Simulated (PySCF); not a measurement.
## Working out the ionisation energy of Po⁺

Po⁺ [Xe] 4f14 5d10 6s2 6p3 (4S) → Po²⁺ [Xe] 4f14 5d10 6s2 6p2 (3P). Computed with PySCF 2.14 in cc-pVDZ-PP with ECP60MDF (4s3p2d, 23 functions), with a scalar-relativistic core potential. Frozen: 5s2 5p6 5d10. Energies in hartree (1 hartree = 27.21139 eV):

```csv
part,Po⁺ (lower),Po²⁺ (upper)
UHF,-236.453195,-235.810772
CCSD correlation,-0.046749,-0.037984
(T),-0.000332,-0.000245
```

What does Hartree-Fock give?

(-235.810772) − (-236.453195) = 0.642423 hartree = 17.481 eV.

What do CCSD and CCSD(T) give?

The CCSD correlation energies differ by 0.008765 hartree = 0.239 eV and the triples by 0.000087 hartree = 0.002 eV, so CCSD gives 17.720 eV and CCSD(T) 17.722 eV.

Reference: 19.3 ± 1.7 eV (semi-empirical (NIST evaluation); NIST Atomic Spectra Database, ionization energies), between the lowest levels; spin-orbit coupling is absent from the calculation.

A double-zeta basis recovers only part of the correlation energy.

What remains against the reference includes basis incompleteness, the frozen core and higher excitations.

Timing: two of the runs behind this (PySCF) took 0.07 s of wall time each, on one thread of Arm Neoverse V2. The hosts were shared with other jobs, which can slow a run. Work shared with other runs, such as the integrals, isn't counted.
